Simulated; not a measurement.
Results of a calculation; reference values are marked as such.
Species: neutral roentgenium. Configuration: [Rn] 5f14 6d10 7s1 (a chosen configuration; the ground configuration is not known). Code: a radial shooting solver on a logarithmic mesh with Libxc functionals. Model: scalar-relativistic Kohn-Sham, r2SCAN, spin-polarised, spherical densities, finite nucleus; open shells are filled with parallel spins first (spin-orbit coupling, left out, can overturn this in heavy ions); meta-GGA in the generalised Kohn-Sham scheme; Fermi nuclear charge, rms radius 6.05 fm (estimated from 0.836 A^(1/3) + 0.57 fm).

Normalised radial functions P(r) = r R(r), r in bohr:

r          5f down    6d up  6d down
0.0008416   0.0000   0.0000   0.0000
0.0009876   0.0000   0.0000   0.0000
0.00115     0.0000   0.0000   0.0000
0.001349    0.0000   0.0001   0.0001
0.001571    0.0000   0.0001   0.0001
0.001843    0.0000   0.0001   0.0001
0.002146    0.0000   0.0002   0.0002
0.002518    0.0000   0.0003   0.0003
0.002932    0.0000   0.0004   0.0004
0.00344     0.0000   0.0006   0.0006
0.004005    0.0000   0.0009   0.0009
0.0047      0.0000   0.0013   0.0013
0.005471    0.0001   0.0019   0.0020
0.006421    0.0001   0.0029   0.0030
0.007475    0.0002   0.0042   0.0043
0.008772    0.0003   0.0063   0.0064
0.01021     0.0006   0.0090   0.0092
0.01198     0.0010   0.0132   0.0134
0.01395     0.0018   0.0187   0.0191
0.01637     0.0031   0.0268   0.0273
0.01906     0.0051   0.0372   0.0379
0.02237     0.0088   0.0516   0.0525
0.02604     0.0143   0.0690   0.0703
0.03056     0.0237   0.0916   0.0933
0.03557     0.0377   0.1166   0.1188
0.04174     0.0603   0.1450   0.1477
0.0486      0.0920   0.1709   0.1741
0.05703     0.1400   0.1920   0.1955
0.06639     0.2026   0.1994   0.2032
0.07791     0.2887   0.1860   0.1895
0.0907      0.3885   0.1462   0.1490
0.1064      0.5061   0.0730   0.0744
0.1239      0.6166  -0.0218  -0.0222
0.1454      0.7088  -0.1322  -0.1347
0.1693      0.7454  -0.2222  -0.2264
0.1986      0.6982  -0.2689  -0.2739
0.2313      0.5479  -0.2418  -0.2462
0.2714      0.2723  -0.1292  -0.1315
0.3159     -0.0811   0.0386   0.0395
0.3708     -0.4991   0.2301   0.2344
0.4316     -0.8721   0.3639   0.3707
0.5065     -1.1646   0.3951   0.4023
0.5897     -1.2985   0.2959   0.3011
0.692      -1.2779   0.0746   0.0754
0.8056     -1.1341  -0.1952  -0.1997
0.9453     -0.9056  -0.4737  -0.4832
1.101      -0.6687  -0.6781  -0.6906
1.291      -0.4429  -0.7979  -0.8105
1.503      -0.2737  -0.8189  -0.8281
1.764      -0.1494  -0.7624  -0.7650
2.054      -0.0760  -0.6607  -0.6564
2.41       -0.0332  -0.5307  -0.5211
2.806      -0.0133  -0.4053  -0.3940
3.293      -0.0044  -0.2855  -0.2756
3.834      -0.0013  -0.1911  -0.1843
4.499      -0.0003  -0.1157  -0.1122
5.237      -0.0001  -0.0660  -0.0647
6.146      0.0000  -0.0330  -0.0330
7.155      0.0000  -0.0154  -0.0157
8.396      0.0000  -0.0060  -0.0064

5f down: eigenvalue -63.950 eV, 1 radial node at r = 0.306 bohr, <r> = 0.730 bohr, 90 % of the charge inside 1.10 bohr. 6d up: eigenvalue -6.772 eV, 3 radial nodes at r = 0.120, 0.306, 0.723 bohr, <r> = 1.86 bohr, 90 % of the charge inside 2.88 bohr. 6d down: eigenvalue -6.250 eV, 3 radial nodes at r = 0.120, 0.306, 0.723 bohr, <r> = 1.84 bohr, 90 % of the charge inside 2.84 bohr.

The calculation behind this took 0.3 s of wall time on one thread (processor not recorded).
